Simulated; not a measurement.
Consider the substitution at a C–O bond: `CC(C)(C)O[Si]O` + `[NH2][Zr]([F])([F])[F]` → `CC(C)(C)[NH][Zr]([F])([F])[F]` + `O[Si]O`.

Computed with an electronic-structure code on PBE0-D4/def2-TZVP structures; ΔE is electronic, products minus reactants. CCSD(T)/CBS is the MP2 limit (def2-TZVPP, def2-QZVPP) plus CCSD(T) − MP2 in def2-TZVPP, frozen cores. This one scheme is used for every species. DFT in def2-TZVPP. def2 core potentials past Kr. For Zr outer-core shells are correlated without core-valence functions, which leaves a few kJ/mol of doubt a bond. Each species was taken in one conformer, which may not be the lowest.

(1) Is it downhill or uphill in electronic energy at CCSD(T)/CBS, and by how much? (Estimate.)

(2) What do these levels give: r2SCANh-D4, revPBE, CCSD(T)/def2-SVP, CCSD(T)/def2-TZVPP, MP2/def2-QZVPP, MP2/CBS(def2)? (Best estimate.)

Largest T1 diagnostic among the species: 0.017.

## Answers

(1) The program gave: Downhill: ΔE = -23.7 kJ/mol.

(2) The program gave: r2SCANh-D4 -15.8, revPBE -9.8, CCSD(T)/def2-SVP -26.2, CCSD(T)/def2-TZVPP -25.8, MP2/def2-QZVPP -29.6, MP2/CBS(def2) -28.9 kJ/mol.

Leaving LDA and LC-ωPBE aside and taking each functional with its dispersion term where it has one, the values, not all of them listed here, spread over 9.9 kJ/mol, from PBE-QIDH to BLYP-D4. LDA lies −6.4 kJ/mol from PBE without D4. In def2-TZVPP, CCSD(T) changes the Hartree–Fock value by −21.3 kJ/mol (the triples alone add −2.4 kJ/mol) and MP2 changes it by −26.6 kJ/mol. From BLYP to BHLYP (50 % exact exchange), in def2-TZVPP and without D4, ΔE moves by −3.5 kJ/mol.

Wall-clock times of runs on species here (5 to 19 atoms): BLYP-D4/def2-TZVPP single point (4 runs), 0.55 to 11 s each on 2 to 5 threads, plus one NVIDIA H100 GPU for 2 of the runs; CCSD(T)/def2-QZVPP single point, 2.1 min on 2 threads. They ran on AMD EPYC 7R13 or Arm Neoverse V2 (where recorded). Some hosts and some GPUs were shared with other jobs. The program was a development build.
